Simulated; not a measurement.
The numbers below are computed, except where a source is named.
The mendelevium ion Md18+, 83 electrons, occupied as [Hg] 5f3 (the NIST ground configuration).

Code: a radial shooting solver on a logarithmic mesh with Libxc functionals. Model: scalar-relativistic Kohn-Sham, r2SCAN, spin-polarised, spherical densities, finite nucleus; open shells are filled with parallel spins first (spin-orbit coupling, left out, can overturn this in heavy ions); meta-GGA in the generalised Kohn-Sham scheme; Fermi nuclear charge, rms radius 5.89 fm (estimated from 0.836 A^(1/3) + 0.57 fm).

Energy parts (eV):
| part | energy |
|---|---|
| total | -966302.82 |
| kinetic | 1188083.66 |
| electron-nucleus | -2461073.19 |
| Hartree | 321519.81 |
| exchange-correlation | -14833.11 |

Orbitals (lengths in bohr, moments of r in powers of bohr; r(max) is where P^2 peaks; r(90%) holds 90 % of the orbital's charge):
\begin{tabular}{lrrrrrr}
orbital & occ. & eigenvalue (eV) & r(90%) & <r^2> & <r> & r(max) \\ \hline
1s up & 1 & -146757.1 & 0.0221 & 0.0001988 & 0.01181 & 0.006774 \\
1s down & 1 & -146757.1 & 0.0221 & 0.0001988 & 0.01181 & 0.006774 \\
2s up & 1 & -28832.79 & 0.0777 & 0.002930 & 0.04949 & 0.04153 \\
2s down & 1 & -28832.79 & 0.0777 & 0.002930 & 0.04949 & 0.04153 \\
2p up & 3 & -23141.16 & 0.0779 & 0.002775 & 0.04751 & 0.03659 \\
2p down & 3 & -23141.15 & 0.0779 & 0.002775 & 0.04751 & 0.03659 \\
3s up & 1 & -7799.048 & 0.188 & 0.01880 & 0.1280 & 0.1184 \\
3s down & 1 & -7797.958 & 0.188 & 0.01880 & 0.1280 & 0.1184 \\
3p up & 3 & -6247.670 & 0.202 & 0.02104 & 0.1345 & 0.1236 \\
3p down & 3 & -6246.500 & 0.202 & 0.02103 & 0.1345 & 0.1236 \\
3d up & 5 & -5088.862 & 0.190 & 0.01771 & 0.1231 & 0.1017 \\
3d down & 5 & -5087.961 & 0.190 & 0.01770 & 0.1231 & 0.1017 \\
4s up & 1 & -2382.017 & 0.392 & 0.08489 & 0.2743 & 0.2624 \\
4s down & 1 & -2381.556 & 0.392 & 0.08492 & 0.2744 & 0.2624 \\
4p up & 3 & -1875.017 & 0.431 & 0.1017 & 0.2994 & 0.2849 \\
4p down & 3 & -1874.744 & 0.431 & 0.1017 & 0.2994 & 0.2849 \\
4d up & 5 & -1430.758 & 0.456 & 0.1098 & 0.3092 & 0.2872 \\
4d down & 5 & -1430.375 & 0.455 & 0.1098 & 0.3092 & 0.2873 \\
4f up & 7 & -986.3763 & 0.456 & 0.1029 & 0.2981 & 0.2454 \\
4f down & 7 & -985.4888 & 0.456 & 0.1029 & 0.2980 & 0.2456 \\
5s up & 1 & -838.3593 & 0.773 & 0.3388 & 0.5511 & 0.5317 \\
5s down & 1 & -835.4768 & 0.772 & 0.3375 & 0.5500 & 0.5307 \\
5p up & 3 & -671.9354 & 0.871 & 0.4264 & 0.6176 & 0.5927 \\
5p down & 3 & -668.1911 & 0.870 & 0.4253 & 0.6166 & 0.5916 \\
5d up & 5 & -511.8152 & 0.983 & 0.5333 & 0.6884 & 0.6506 \\
5d down & 5 & -507.5860 & 0.983 & 0.5328 & 0.6878 & 0.6496 \\
5f up & 3 & -355.1648 & 1.16 & 0.7157 & 0.7931 & 0.7253 \\
5f down & 0 & -350.6862 & 1.16 & 0.7169 & 0.7934 & 0.7244 \\
6s up & 1 & -384.4430 & 1.42 & 1.165 & 1.026 & 1.014 \\
6s down & 1 & -381.3079 & 1.42 & 1.172 & 1.029 & 1.015 \\
\end{tabular}

The highest occupied level is 5f up at -355.16 eV. The electron density at the nucleus is 1.496e+07 e/bohr^3 (large components only). For comparison, the ionisation energy in NIST's Atomic Spectra Database is 386 eV (theoretical). In exact Kohn-Sham theory the highest level is minus the ionisation energy, but local and semilocal functionals leave it too shallow, through self-interaction and a potential that decays too fast; potentials with the right tail come closer. Summed over all electrons, <r^2> = 16.73 bohr^2, which gives a Langevin (diamagnetic) susceptibility term of -13.2 x 10^-6 cm^3/mol. The spin density at the nucleus is -78.5 e/bohr^3 (1s 0.4, 2s -3.4, 3s -48.0, 4s 58.6, 5s -143.4, 6s 57.2). The density falls to 0.001 e/bohr^3 at r = 2.00 bohr. Spin moment in Bohr magnetons: 3.

Time and hardware: the calculation behind this took 0.34 s of wall time on one thread (processor not recorded).
